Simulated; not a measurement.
Species: Cd3+. Configuration: [Kr] 4d9. All-electron calculation, Dirac Kohn-Sham, PBE, spin-unpolarised, spherical densities, finite nucleus; open shells fill j = l - 1/2 first; Fermi nuclear charge, rms radius 4.6087 fm. Program: a radial shooting solver on a logarithmic mesh with Libxc functionals.

Unscreened Slater integrals over Kohn-Sham orbitals (hartree). Large and small components are both included. Empty in this configuration: 5s1/2.

F0(4d5/2,4d5/2): 0.75259
F2(4d5/2,4d5/2): 0.37726
F4(4d5/2,4d5/2): 0.24762
F0(4d5/2,4d3/2): 0.75685
F2(4d5/2,4d3/2): 0.37935
G2(4d5/2,4d3/2): 0.37912
G4(4d5/2,4d3/2): 0.24888
F0(4d5/2,4p3/2): 0.82978
F2(4d5/2,4p3/2): 0.41395
G1(4d5/2,4p3/2): 0.52372
G3(4d5/2,4p3/2): 0.32124
F0(4d5/2,4p1/2): 0.83962
G3(4d5/2,4p1/2): 0.31896
F0(4d5/2,5s1/2): 0.47577
G2(4d5/2,5s1/2): 0.076770
F0(4d3/2,4d3/2): 0.76120
F2(4d3/2,4d3/2): 0.38155
F0(4d3/2,4p3/2): 0.83552
F2(4d3/2,4p3/2): 0.41802
G1(4d3/2,4p3/2): 0.52985
G3(4d3/2,4p3/2): 0.32517
F0(4d3/2,4p1/2): 0.84560
G1(4d3/2,4p1/2): 0.52788
F0(4d3/2,5s1/2): 0.47666
G2(4d3/2,5s1/2): 0.074572
F0(4p3/2,4p3/2): 0.93530
F2(4p3/2,4p3/2): 0.49056
F0(4p3/2,4p1/2): 0.94962
G2(4p3/2,4p1/2): 0.49641
F0(4p3/2,5s1/2): 0.49097
G1(4p3/2,5s1/2): 0.036012
F0(4p1/2,4p1/2): 0.96481
F0(4p1/2,5s1/2): 0.49276
G1(4p1/2,5s1/2): 0.034278
F0(5s1/2,5s1/2): 0.39512

Run time: the run behind this needed 0.15 s of wall time on one thread (processor not recorded).
